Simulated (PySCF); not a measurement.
C4H9O3 (doublet state).
Atom-mapped SMILES: `[CH3:1][O:2][CH2:3][CH2:4][C@H:5]([O:6])[OH:7]` (hydrogens: H8, H9, H10 on C1; H11, H12 on C3; H13, H14 on C4; H15 on C5; H16 on O7)

The geometry is computed with GFN2-xTB (gas phase). This method treats the open shell by occupation alone, without spin polarisation.

(1) Give the optimised bond lengths and angles.

Answers

(1) 
```
                bond  length (pm)   order
               C1–O2        140.8  single
               O2–C3        140.5  single
               C3–C4        152.6  single
               C4–C5        160.2  single
               C5–O6        127.5  single
               C5–O7        140.1  single
C1–H8, C1–H9, C1–H10        109.3  single
              C3–H11        109.4  single
              C3–H12        109.9  single
              C4–H13        109.0  single
              C4–H14        108.8  single
              C5–H15        112.4  single
              O7–H16         96.7  single
```

Bonds in one row agree within 1 pm and their mean is given. Orders are formal, as drawn. A selection of angles:
```
     angle  degrees
  O2–C1–H8    112.1
 O2–C1–H10    106.2
  H8–C1–H9    109.0
  C1–O2–C3    115.3
  O2–C3–C4    111.8
 O2–C3–H11    105.5
 O2–C3–H12    111.3
 C4–C3–H11    110.0
 C4–C3–H12    109.4
H11–C3–H12    108.9
  C3–C4–C5    110.3
 C3–C4–H13    111.5
 C3–C4–H14    111.8
 C5–C4–H13    105.1
 C5–C4–H14    108.3
H13–C4–H14    109.7
  C4–C5–O6    113.0
  C4–C5–O7    106.1
 C4–C5–H15    100.9
  O6–C5–O7    117.1
 O6–C5–H15    112.8
 O7–C5–H15    105.4
 C5–O7–H16    108.4
```

Torsions: C1–O2–C3–C4 -79° (synclinal); O2–C3–C4–C5 180° (antiperiplanar); C3–C4–C5–O6 -55° (synclinal); H16–O7–C5–C4 121° (anticlinal).

Of the pairs four or more bonds apart, O6···H12 is among the closest relative to their van der Waals radii: 2.57 Å, 95 % of the sum of Bondi's values. The 2 C–C bonds span 1.526 Å (C3–C4, drawn single) to 1.602 Å (C4–C5, drawn single), a spread of 0.076 Å. The 4 C–O bonds span 1.275 Å (C5–O6, drawn single) to 1.408 Å (C1–O2, drawn single), a spread of 0.133 Å.

Point group: C1 (no symmetry element, even within 0.4 Å). No GFN2-xTB frequencies stand behind this structure, so it isn't proved a minimum. Torsions: C1–O2–C3–C4 -79°, O2–C3–C4–C5 180°, C3–C4–C5–O6 -55°, C4–C5–O7–H 121°.

One conformer stands for the species.

Timing: the run behind this (16 atoms in its input) took 54 s of wall time on one thread (processor not recorded).
